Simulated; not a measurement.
Reactions of C₂H₅FSZn, SMILES `C[CH](S)[Zn][F]`.

Calculated with an electronic-structure code (gas phase, PBE0-D4/def2-TZVP geometries, no zero-point term in ΔE). CBS: MP2 limit from def2 TZ/QZ plus the TZ coupled-cluster correction, frozen cores. This one scheme is used for every species. Functionals use def2-TZVPP. Scalar relativity is left out up to krypton. Each species was taken in one conformer, which may not be the lowest.

| reaction | ωB97M-V (eV) | B2PLYP (eV) | r2SCAN-D4 (eV) | CCSD(T)/CBS(def2) (eV) |
| --- | --- | --- | --- | --- |
| `C[CH](S)[Zn][F]` + H₂ → `[F][ZnH]` + `CCS` | -0.60 | -0.61 | -0.53 | -0.51 |
| `C[CH](S)[Zn][F]` + `NBCl` → `CNBCl` + `[F][Zn][CH2]S` | 0.24 | 0.22 | 0.26 | 0.26 |
| `C[CH](S)[Zn][F]` + CH₄ → `C[CH](C)[Zn][F]` + H₂S | 0.01 | 0.02 | 0.05 | 0.03 |
| `C[CH](S)[Zn][F]` + H–F → `CC(F)S` + `[F][ZnH]` | 0.23 | 0.29 | 0.25 | 0.45 |
| `C[CH](S)[Zn][F]` + CH₃OH → `C[O][Zn][F]` + `CCS` | -0.42 | -0.49 | -0.43 | -0.46 |
| `C[CH](S)[Zn][F]` + `OB(O)O` → `OB(O)[O][Zn][F]` + `CCS` | -0.50 | -0.54 | -0.48 | -0.56 |
| `C[CH](S)[Zn][F]` + `N=CF` → `C/N=C\F` + `[F][Zn][CH2]S` | 0.13 | 0.09 | 0.11 | 0.14 |
| `C[CH](S)[Zn][F]` + CH₄ → `CC(C)S` + `[F][ZnH]` | 0.04 | 0.11 | 0.12 | 0.11 |

Largest T1 diagnostic: 0.018, for `[F][ZnH]`.

Wall-clock times of runs on species here (2 to 12 atoms): PBE0-D4/def2-TZVPP single point (19 runs), 0.05 to 12 s each; PBE0-D4/def2-TZVP vibrational analysis (16 runs), 0.15 s to 4.3 min each. They ran on 2 to 8 threads of various AMD EPYC, Arm Neoverse and Intel Xeon processors (where recorded). Some hosts were shared, and the program was a development build.
